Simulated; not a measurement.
Program: an electronic-structure code. Geometries: PBE0-D4/def2-TZVP. ΔE: electronic, gas phase. CCSD(T)/CBS adds triple-zeta CCSD(T) − MP2 to the extrapolated MP2 energy (def2 sets, frozen cores). Elements past krypton have def2 core potentials. For In, Se outer-core shells are correlated without core-valence functions, which leaves a few kJ/mol of doubt a bond. Scalar relativity is left out up to krypton. Each species was taken in one conformer, which may not be the lowest.

Consider the redistribution: `[F][InH2]` + `C[SiH](F)[SeH]` → `[SeH][InH2]` + `C[SiH](F)F`.

| level | ΔE (kcal/mol) |
| --- | --- |
| CCSD(T)/def2-SVP | -31.4 |
| HF/def2-QZVPP | -37.1 |

Question: What does CCSD(T)/CBS give? (An estimate is asked.)

Answer: Computed: -32.2 kcal/mol. The listed levels differ from it by 0.8, -4.9 kcal/mol.

Largest T1 diagnostic among the species: 0.016.

From BLYP to BHLYP (50 % exact exchange), in def2-TZVPP and without D4, ΔE moves by −4.6 kcal/mol. Leaving LDA and LC-ωPBE aside and taking each functional with its dispersion term where it has one, the values, not all of them listed here, spread over 7.2 kcal/mol, from BHLYP-D4 to revPBE-D4. LDA lies −2.6 kcal/mol from PBE without D4.

CCSD(T)/CBS has its own doubt, a few kJ/mol and more with outer-core shells, so smaller differences from it don't rank the levels.

Wall times of runs on species here (4 to 9 atoms): revPBE-D4/def2-TZVPP single point (4 runs), 0.8 to 2.6 s each; PBE0-D4/def2-TZVP vibrational analysis (4 runs), 18 s to 2.1 min each. They ran on 2 to 4 threads of AMD EPYC 7R13 or Arm Neoverse V2 (where recorded). Some hosts were shared, and the program was a development build.
